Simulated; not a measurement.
Reactions of ClFHISi, SMILES `F[SiH](Cl)I`.

Gas-phase electronic energies from the program, PBE0-D4/def2-TZVP geometries. CBS: MP2 limit from def2 TZ/QZ plus the TZ coupled-cluster correction, frozen cores. This one scheme is used for every species. Functionals use def2-TZVPP. Elements past krypton have def2 core potentials. For Ge, I, Zr outer-core shells are correlated without core-valence functions, which leaves a few kJ/mol of doubt a bond. Scalar relativity is left out up to krypton. One conformer a species, not always the lowest. Close contacts that the SMILES don't draw, and that count in the energies: S···B 2.11 Å in `BCS[SiH](F)Cl`.

| reaction | ωB97X-V (kcal/mol) | CCSD/CBS(def2) (kcal/mol) | PBE0-D4 (kcal/mol) | CCSD(T)/CBS(def2) (kcal/mol) |
| --- | --- | --- | --- | --- |
| `F[SiH](Cl)I` + `[Cl][Al]([Cl])[GeH3]` → `F[SiH](Cl)[GeH3]` + `[Cl][Al]([Cl])[I]` | -9.4 | -9.5 | -8.7 | -9.3 |
| `F[SiH](Cl)I` + `FC1BO1` → `F[Si@H](Cl)[C@H]1BO1` + `FI` | 40.7 | 40.9 | 43.1 | 40.4 |
| `F[SiH](Cl)I` + `CC(F)CF` → `C[C@H](F)[Si@H](F)Cl` + `FCI` | 31.1 | 32.1 | 31.3 | 31.4 |
| `F[SiH](Cl)I` + `[CH3][GeH]([SiH3])[SH]` → `F[SiH](S)I` + `[CH3][GeH]([SiH3])[Cl]` | 0.8 | 1.6 | 1.1 | 1.6 |
| `F[SiH](Cl)I` + `BCS` → `BCS[SiH](F)Cl` + HI | -1.8 | -0.2 | -4.7 | -2.5 |
| `F[SiH](Cl)I` + `S[SiH2]Cl` → `F[SiH](Cl)S[SiH2]Cl` + HI | 3.4 | 4.7 | 3.5 | 4.2 |
| `F[SiH](Cl)I` + `FC(F)F` → `F[SiH](Cl)C(F)(F)F` + HI | 27.6 | 29.9 | 29.6 | 29.7 |
| `F[SiH](Cl)I` + `OC(O)(O)Cl` → `Cl[SiH](Cl)I` + `OC(O)(O)F` | 3.3 | 4.0 | 3.4 | 4.6 |
| `F[SiH](Cl)I` + `[OH][GeH3]` → `F[SiH](Cl)[O][GeH3]` + HI | -14.8 | -14.8 | -12.0 | -14.1 |
| `F[SiH](Cl)I` + `C[N](C)[Zr]([Cl])([N](C)C)[N](C)C` → `F[SiH](Cl)Cl` + `C[N](C)[Zr]([I])([N](C)C)[N](C)C` | -4.9 | -5.8 | -4.8 | -6.2 |

Largest T1 diagnostic: 0.016, for `FC1BO1`.

Wall times of runs on species here (2 to 29 atoms): PBE0-D4/def2-TZVPP single point (28 runs), 0.35 to 6 s each on 2 to 11 threads, plus one NVIDIA H100 GPU for 3 of the runs; PBE0-D4/def2-TZVP vibrational analysis (22 runs), 3.6 s to 4.2 min each on 2 to 4 threads. They ran on various AMD EPYC, Arm Neoverse and Intel Xeon processors (where recorded). Some hosts and some GPUs were shared, so the times are rough. The program was a development build.
